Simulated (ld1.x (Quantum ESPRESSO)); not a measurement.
Ac (Z = 89) TM: all-electron and pseudo phase curves

```json
{
 "Element": "actinium",
 "Generator": "ld1.x (Quantum ESPRESSO) 7.5",
 "Type": "norm-conserving Troullier–Martins (Kleinman–Bylander form)",
 "Functional": "PBEsol",
 "Relativity": "fully relativistic",
 "Frozen core": "[Xe] 4f14 5d10 6s2",
 "Valence charge": "9",
 "Reference configuration": "5f0 6p6 6d1 7s1.75 7p0.25",
 "Partial waves": "7s (bound): rc 3.20 bohr; 6p (bound): rc 3.35 bohr; 6d (bound): rc 3.05 bohr; 5f (bound, empty): rc 1.90 bohr",
 "Local potential": "all-electron potential smoothed inside 1.45 bohr (lloc = -2)",
 "Core correction": "Bessel-smoothed model core inside 1.75 bohr"
}
```

Open shells are filled in proportion to 2j + 1 (rel_dist='average').

Occupied shells without a wave of their own: 7p. They enter only through the test configuration that unscreens the potential, and ld1.x also counts them in the model core charge.

The phase is arctan(r·u′/u) with u = r·R(r), unwrapped; energies in Ry, scanned from -4 to 5 Ry. A pole is an energy at which the radial function vanishes at the test radius. The pseudo phase is shifted by a multiple of π to meet the all-electron one at the reference energy, and phase errors are pseudo minus all-electron; the curves can meet again beyond the range given. Levels narrower than the energy grid can be missing from the lists of poles. Where the grid stepped over a known ghost or core level, its pole and its step of π were put in at the level’s energy.

```csv
channel,radius (bohr),reference energy (Ry),"poles, all-electron","poles, pseudo",unbroken range about the reference energy with phases within 0.05 rad,phase error 1 Ry above the reference energy (rad)
s,3.64,-0.31,"-2.97, 1.24","-0.43, 1.38",-0.4 to 3.4,+0.025
p1/2,3.64,-1.87,"-1.81, 2.04","-1.81, 1.03, 3.41",below -0.4,-0.008
p3/2,3.64,-1.37,"-1.25, 2.61","-1.25, 0.68, 3.32",below -0.2,-0.028
d3/2,3.64,-0.20,"0.36, 4.31","0.35, 3.00",below 1.3,-0.011
d5/2,3.64,-0.17,"0.45, 4.47","0.44, 2.86",below 1.3,-0.013
f5/2,3.64,-0.03,"0.08, 2.73","0.08, 2.77",below 4.2,+0.007
f7/2,3.64,-0.00,"0.12, 2.77","0.12, 2.81",below 4.3,+0.007
```

Note: ghost states, extra bound levels that the all-electron valence spectrum of the same l lacks: s at -112.8 eV, s at -5.8 eV. A true bound ghost makes a file unfit for plane-wave use. ld1.x takes every shell without a wave as core, so the model core holds the 7p electrons as well and exchange and correlation see them twice. This cancels in the reference configuration, but the file is broken for other ones, and its errors say nothing about a proper core correction.

Phases in the p3/2 channel:

```tsv
E (Ry)	all-electron	pseudo
-4.00	1.421	1.421
-3.76	1.415	1.414
-3.52	1.408	1.407
-3.28	1.400	1.399
-3.04	1.390	1.390
-2.80	1.379	1.378
-2.56	1.364	1.363
-2.32	1.344	1.343
-2.08	1.313	1.312
-1.84	1.252	1.251
-1.60	1.025	1.021
-1.36	-1.355	-1.355
-1.12	-1.669	-1.671
-0.88	-1.750	-1.755
-0.64	-1.807	-1.818
-0.40	-1.866	-1.892
-0.16	-1.945	-2.014
0.08	-2.071	-2.336
0.32	-2.317	-3.711
0.56	-2.889	-4.566
0.80	-3.742	-4.829
1.04	-4.209	-5.077
1.28	-4.413	-5.666
1.52	-4.521	-6.930
1.76	-4.588	-7.435
2.00	-4.634	-7.608
2.24	-4.669	-7.696
2.48	-4.698	-7.750
2.72	-4.723	-7.788
2.96	-4.746	-7.818
3.20	-4.769	-7.843
3.44	-4.792	-7.865
3.68	-4.818	-7.885
3.92	-4.849	-7.906
4.16	-4.888	-7.927
4.40	-4.944	-7.951
4.64	-5.035	-7.980
4.88	-5.211	-8.016
```

Timing: the run behind this needed 4.3 s of wall time on one thread (processor not recorded).
